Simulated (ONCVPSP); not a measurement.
## Pseudopotentials across the periodic table

Generated with ld1.x 7.5 (TM, RRKJ, ultrasoft, PAW), atompaw 4.2 or ONCVPSP 4.0.1. The cutoff is in Ry: for ld1.x and atompaw files where the sum of valence levels is converged to 10 mRy in a Bessel basis, for ONCV files where the hardest occupied wave has 1 mHa per electron of residual kinetic energy. The error is the largest all-electron minus pseudo excitation energy over each file’s own test configurations (ionisations up to +4, promotions, holes and added fractions of an electron), all of which were solved. The labels leave out finer settings (local radius, basis sizes, second energies), which also bear on the numbers. Spin-polarised tests are not counted. The rows are a selection from randomly drawn settings: files with unsolved tests, undetermined cutoffs or missed reference levels are left out.

A true bound ghost makes a file unfit for plane-wave use even where its test errors are small: the radial tests pick states by their node count and pass the ghost by.

```tsv
element	potential	cutoff (Ry)	largest error (meV)	bound ghosts
P	ONCV, PBE, scalar-relativistic, rc 1.35/1.30/1.30 (spd), local p, core correction yes, reference 3s2 3p2, qcut 3.8/5.6/8.5, projectors 1/0/1	38	+29	none
Mo	ONCV, PBE, scalar-relativistic, rc 1.70/1.95/2.70 (spd), local smoothed, core correction no, reference 4s2 4p6 4d5, qcut 6.5/7.5/5.2, projectors 2/2/3	37	+250	none
Sb	ONCV, PBE, fully relativistic, rc 1.20/1.65/1.55 (spd), local smoothed, core correction no, reference 4s2 4p6 4d10 5s2 5p3, qcut 9.6/9/9.3, projectors 2/2/1	76	-1.3	none
Ra	ONCV, LDA (Perdew-Zunger), scalar-relativistic, rc 3.20/3.10/2.70 (spd), local smoothed, core correction no, reference 6s2 6p6 7s1.5 7p0.5, qcut 3.4/5/4.2, projectors 2/2/3	15	-5.6	none
U	ONCV, PBE, fully relativistic, rc 2.35/2.45/4.00/1.90 (spdf), local smoothed, core correction no, reference 5f3 6s2 6p6 6d1 7s1.5 7p0.5, qcut 5.2/6.7/4.2/8.1, projectors 2/2/1/2	57	-80	none
```

(1) Fill in the row for B: ONCV, BLYP, scalar-relativistic, rc 1.50/1.15 (sp), local smoothed, core correction no, reference 2s1, qcut 5.4/8.2, projectors 2/2.

(2) Fill in the row for Hg: ONCV, PBE, scalar-relativistic, rc 2.50/1.35/1.70 (spd), local smoothed, core correction yes, reference 5p6 5d10 6s1.5, qcut 2.6/8.7/8, projectors 2/1/1.

(3) Fill in the row for Pd: ONCV, PBE, fully relativistic, rc 1.50/1.40/1.50/1.30 (spdf), local smoothed, core correction no, reference 4s2 4p6 4d9 5s1, qcut 7.6/9/10.1/9.4, projectors 2/2/1/2.

Answers

(1) cutoff 24 Ry, largest error +271 meV, bound ghosts: none.

(2) cutoff 64 Ry, largest error -96 meV, bound ghosts: s.

(3) cutoff 63 Ry, largest error -29 meV, bound ghosts: none.

Run times: 8 timed runs behind this needed 1.7 to 8.8 s of wall time each (median 4.7 s), on one thread (processor not recorded).
